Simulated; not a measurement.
Consider the ligand exchange at the Al–N bond: `C/C(O)=[N]\[AlH2]` + HCl → `[AlH2][Cl]` + `CC(=N)O`.

Isolated molecules relaxed with PBE0-D4/def2-TZVP; ΔE leaves out vibrations. CBS: MP2 limit from def2 TZ/QZ plus the TZ coupled-cluster correction, frozen cores. This one scheme is used for every species. Functionals use def2-TZVPP. One conformer a species, not always the lowest.

Question: Is it downhill or uphill in electronic energy at CCSD(T)/CBS, and by how much? (Estimate.)

Answer: Computed: Downhill: ΔE = -77.9 kJ/mol.

Question: What do these levels give: ωB97M-V, B2PLYP, r2SCAN, HF/def2-TZVPP, HF/def2-QZVPP, MP2/CBS(def2)? (Estimate.)

Answer: The calculation gave: ωB97M-V -77.3, B2PLYP -74.2, r2SCAN -75.4, HF/def2-TZVPP -88.4, HF/def2-QZVPP -88.3, MP2/CBS(def2) -77.3 kJ/mol.

Largest T1 diagnostic among the species: 0.014.

From PBE to PBE0 (25 % exact exchange), in def2-TZVPP and without D4, ΔE moves by −5.5 kJ/mol. In def2-TZVPP, CCSD(T) changes the Hartree–Fock value by +13.9 kJ/mol (the triples alone add +2.2 kJ/mol) and MP2 changes it by +14.5 kJ/mol.

Wall-clock times of runs on species here (2 to 11 atoms): B97M-V/def2-TZVPP single point (3 runs), 0.7 to 9 s each; CCSD(T)/def2-TZVPP single point (4 runs), 0.25 s to 2.3 min each. They ran on 2 to 4 threads of Arm Neoverse V1 (where recorded). Some hosts were shared, and the program was a development build.
